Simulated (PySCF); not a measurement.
All values below come from PBE-D3(BJ)/def2-TZVP // PBE0-D4/def2-TZVP (PySCF).

```python
import json, numpy as np
from pyscf import gto, dft
from fastk import lowrank_exchange
atoms = """
Al     0.000056    -0.000005    -0.000457
H      1.582408    -0.104492     0.002894
H     -0.881720    -1.318023    -0.001390
H     -0.700744     1.422520    -0.001047
"""
def scf(charge, spin, dm0=None):
    mol = gto.M(atom=atoms, basis='def2-tzvp', ecp={}, charge=charge, spin=spin, verbose=4, max_memory=3780)
    mf = dft.KS(mol, xc='pbe').density_fit(auxbasis="def2-universal-jkfit")
    mf.disp = 'd3bj'
    mf.grids.level = 3
    mf.conv_tol = 1e-8
    mf.max_cycle = 60
    mf.kernel(dm0)
    if not mf.converged:
        mf = mf.newton().run(mf.mo_coeff, mf.mo_occ).undo_soscf()
    return mf
mf = scf(0, 0)
lowrank_exchange(mf)  # same exchange matrices as the stock routine, built faster for response steps
e, occ = np.ravel(mf.mo_energy), np.ravel(mf.mo_occ)
ev = 27.211386245988
occupied, empty = np.sort(e[occ > 0]) * ev, np.sort(e[occ == 0]) * ev
print("highest occupied levels (eV):", np.round(occupied[-6:], 3))
print("lowest empty levels (eV):", np.round(empty[:6], 3))
res = dict(converged=bool(mf.converged), energy=mf.e_tot, dispersion=float(mf.get_dispersion()) if mf.do_disp() else 0.0, nlc=bool(mf.do_nlc()), nao=mf.mol.nao, cycles=mf.cycles,
           occupied=occupied[-8:].tolist(), empty=empty[:8].tolist(), dipole=mf.dip_moment().tolist(), s2=float(mf.spin_square()[0]),
           mulliken=mf.mulliken_pop(verbose=3)[1].tolist(), meta_lowdin=mf.mulliken_meta(verbose=3)[1].tolist())
mf.grids = dft.gen_grid.Grids(mf.mol).set(level=1).build()  # coarser grid for the response steps
json.dump(res, open("result.json", "w"))
```

Output (fastk is a local helper that only speeds up exchange builds; the second block of atomic charges is the meta-Löwdin one):

```
nuclear repulsion = 13.5922831976248
number of shells = 25
number of NR pGTOs = 87
number of NR cGTOs = 55
basis = def2-tzvp
ecp = {}

******** <class 'pyscf.df.df_jk.DFRKS'> ********
method = DFRKS
initial guess = minao
damping factor = 0
level_shift factor = 0
DIIS = <class 'pyscf.scf.diis.CDIIS'>
diis_start_cycle = 1
diis_space = 8
diis_damp = 0
SCF conv_tol = 1e-08
SCF conv_tol_grad = None
SCF max_cycles = 60
direct_scf = False
XC library pyscf.dft.libxc version 7.1.2
    S. Lehtola, C. Steigemann, M. J. T. Oliveira, and M. A. L. Marques,  SoftwareX 7, 1–5 (2018)
XC functionals = pbe
    J. P. Perdew, K. Burke, and M. Ernzerhof,  Phys. Rev. Lett. 77, 3865 (1996)
    J. P. Perdew, K. Burke, and M. Ernzerhof,  Phys. Rev. Lett. 78, 1396 (1997)
    J. P. Perdew, K. Burke, and M. Ernzerhof,  Phys. Rev. Lett. 77, 3865 (1996)
    J. P. Perdew, K. Burke, and M. Ernzerhof,  Phys. Rev. Lett. 78, 1396 (1997)
radial grids:
    Treutler-Ahlrichs [JCP 102, 346 (1995); DOI:10.1063/1.469408] (M4) radial grids

becke partition: Becke, JCP 88, 2547 (1988); DOI:10.1063/1.454033
grids dens level: 3
symmetrized grids: False
small_rho_cutoff = 0
Initial guess from minao.
tot grids = 48608
Calc dispersion correction with DFTD3.
Parameters: xc=pbe, version=d3bj, atm=False
init E= -243.820105076071
  HOMO = -0.315717461221268  LUMO = -0.104936367591856  gap/eV = 5.73565
cycle= 1 E= -244.039932536297  delta_E= -0.22  |g|= 0.191  |ddm|= 1.38
  HOMO = -0.249994619783827  LUMO = -0.091976615814426  gap/eV = 4.29989
cycle= 2 E= -244.047801113421  delta_E= -0.00787  |g|= 0.125  |ddm|= 0.321
  HOMO = -0.264598747461406  LUMO = -0.0905277291888424  gap/eV = 4.73671
cycle= 3 E= -244.051562931078  delta_E= -0.00376  |g|= 0.0152  |ddm|= 0.132
  HOMO = -0.268724601592307  LUMO = -0.0931217542354634  gap/eV = 4.77840
cycle= 4 E= -244.051606382381  delta_E= -4.35e-05  |g|= 0.00123  |ddm|= 0.016
  HOMO = -0.268326834710891  LUMO = -0.0930295046899374  gap/eV = 4.77008
cycle= 5 E= -244.051607003449  delta_E= -6.21e-07  |g|= 0.000197  |ddm|= 0.0017
  HOMO = -0.268278583501807  LUMO = -0.0929783026042408  gap/eV = 4.77016
cycle= 6 E= -244.051607022935  delta_E= -1.95e-08  |g|= 1.03e-05  |ddm|= 0.000415
  HOMO = -0.268278950913337  LUMO = -0.09297923705717  gap/eV = 4.77015
cycle= 7 E= -244.051607022953  delta_E= -1.81e-11  |g|= 3.6e-07  |ddm|= 1.05e-05
  HOMO = -0.268278990244596  LUMO = -0.0929793436702386  gap/eV = 4.77015
Extra cycle  E= -244.051607022952  delta_E= 6.82e-13  |g|= 2.31e-07  |ddm|= 9.95e-07
converged SCF energy = -244.051607022952
highest occupied levels (eV): [-69.179 -68.868 -68.868 -10.281  -7.301  -7.3  ]
lowest empty levels (eV): [-2.53   0.348  0.816  0.817  2.658  3.305]
Calc dispersion correction with DFTD3.
Parameters: xc=pbe, version=d3bj, atm=False
Dipole moment(X, Y, Z, Debye):  0.00037, -0.00003, -0.00264
 ** Mulliken atomic charges  **
charge of    0Al =      0.27448
charge of    1H =     -0.09148
charge of    2H =     -0.09150
charge of    3H =     -0.09150
 ** Mulliken atomic charges  **
charge of    0Al =      0.38634
charge of    1H =     -0.12877
charge of    2H =     -0.12878
charge of    3H =     -0.12878
tot grids = 13768
```

Cost: about 4 core-seconds (a rough figure).
